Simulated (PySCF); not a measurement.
This PySCF input asks for the NMR shieldings of SMILES BrB1BOCCCC1, C4H9B2BrO; the geometry comes from GFN2-xTB.

```python
import basis_set_exchange as bse
import numpy as np
from pyscf import gto, dft
from pyscf.prop import nmr

atoms = """
Br    2.762374    1.395070   -1.408519
B     1.490563    0.825009   -0.135048
B     0.382893    1.868498    0.571170
O    -0.938785    1.708715    0.473492
C    -1.559191    0.649988   -0.229937
C    -1.166032   -0.746572    0.268012
C     0.102284   -1.334934   -0.357741
C     1.419867   -0.732418    0.176563
H     0.665866    2.805947    1.234037
H    -2.635589    0.794335   -0.088266
H    -1.340029    0.741616   -1.301585
H    -1.996447   -1.418201    0.039671
H    -1.057205   -0.707100    1.354232
H     0.058239   -1.210153   -1.443312
H     0.111873   -2.409137   -0.157150
H     1.447545   -0.916331    1.256004
H     2.244774   -1.302303   -0.261534
"""
names = dict.fromkeys(["Br", "B", "O", "C", "H"], "pcSseg-1")
basis = {el: gto.basis.parse(bse.get_basis(n, elements=[el], fmt="nwchem")) for el, n in names.items()}
mol = gto.M(atom=atoms, basis=basis, charge=0, verbose=0)
mf = dft.RKS(mol, xc="PBE0")
mf.grids.level = 2
mf.grids.alignment = dft.numint.BLKSIZE   # the property module wants whole blocks of grid points
mf.conv_tol = 1e-9
mf.kernel()

calc = nmr.RKS(mf)   # GIAO
C = mf.mo_coeff
Co = C[:, mf.mo_occ > 0]
resp = mf.gen_response(singlet=True, hermi=2)
def vind(x):   # induced exchange potential for any number of trial vectors
    d = np.einsum("pi,xij,qj->xpq", C, 2 * x.reshape(-1, C.shape[1], Co.shape[1]), Co, optimize=True)
    return np.einsum("xpq,pi,qj->xij", resp(d - d.transpose(0, 2, 1)), C, Co, optimize=True).ravel()
mo1, _ = nmr.rhf.solve_mo1(calc, with_cphf=vind)
sigma = calc.kernel(mo1)
for i, s in enumerate(sigma):   # ppm
    w = np.linalg.eigvalsh((s + s.T) / 2)
    print("%2d %-2s iso %8.1f  s11 %8.1f  s22 %8.1f  s33 %8.1f" % (i, mol.atom_pure_symbol(i), w.mean(), *w))
```

Q: Give the expected output.

A: 
```
 0 Br iso   1954.6  s11   1244.8  s22   1871.2  s33   2747.8
 1 B  iso      3.1  s11    -85.9  s22    -22.1  s33    117.3
 2 B  iso     46.9  s11     -4.9  s22     43.2  s33    102.4
 3 O  iso     94.6  s11   -108.4  s22     27.3  s33    365.0
 4 C  iso    110.7  s11     86.6  s22    100.6  s33    144.7
 5 C  iso    148.2  s11    136.5  s22    150.1  s33    157.9
 6 C  iso    154.8  s11    143.6  s22    148.4  s33    172.5
 7 C  iso    146.2  s11    130.1  s22    151.2  s33    157.4
 8 H  iso     26.0  s11     23.8  s22     26.5  s33     27.7
 9 H  iso     27.1  s11     22.3  s22     27.4  s33     31.6
10 H  iso     27.9  s11     25.6  s22     27.3  s33     30.6
11 H  iso     29.7  s11     24.4  s22     28.8  s33     36.0
12 H  iso     29.8  s11     26.7  s22     29.1  s33     33.7
13 H  iso     30.3  s11     26.4  s22     30.2  s33     34.2
14 H  iso     29.5  s11     24.0  s22     28.8  s33     35.8
15 H  iso     29.7  s11     26.3  s22     29.2  s33     33.5
16 H  iso     29.7  s11     25.3  s22     29.9  s33     34.0
```

These numbers come from an equivalent density-fitted implementation of the same equations, which agrees with the script to about 0.01 ppm for H and up to a few tenths of a ppm for heavy atoms, so last digits may differ.

Relativistic effects, spin–orbit coupling among them, are left out; they matter for Br and for the light atoms bonded to it.

Size and cost of the density-fitted run: 205 basis functions, 73 s wall time on 1 thread of an Arm Neoverse N1, shared host; peak memory 0.93 GiB.
